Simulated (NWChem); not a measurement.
# C2H5Cu; SMILES of its parts C=C.[CuH]

```xyz
8

Cu    -0.2246     0.6272     0.0000
H     -0.3891     2.1502     0.0000
C     -0.6876    -1.4192     0.0000
C      0.6662    -1.2726     0.0000
H     -1.2475    -1.5586     0.9309
H     -1.2475    -1.5586    -0.9309
H      1.2427    -1.2889    -0.9309
H      1.2427    -1.2889     0.9309
```
Atoms are numbered in this order, from 1.

Geometry: optimised at PBE0/def2-SVP.

Q: Give the principal values of the shielding tensors (ppm) of Cu1, C3 from PBE0/pcSseg-1, GIAO (NWChem), with their diamagnetic and paramagnetic parts as GIAO splits them.

A: 
```tsv
atom	σ11	σ22	σ33	isotropic	diamagnetic	paramagnetic
Cu1	438.4	767.8	1987.0	1064.4	2400.1	-1335.8
C3	-31.7	66.8	177.0	70.7	254.8	-184.1
```
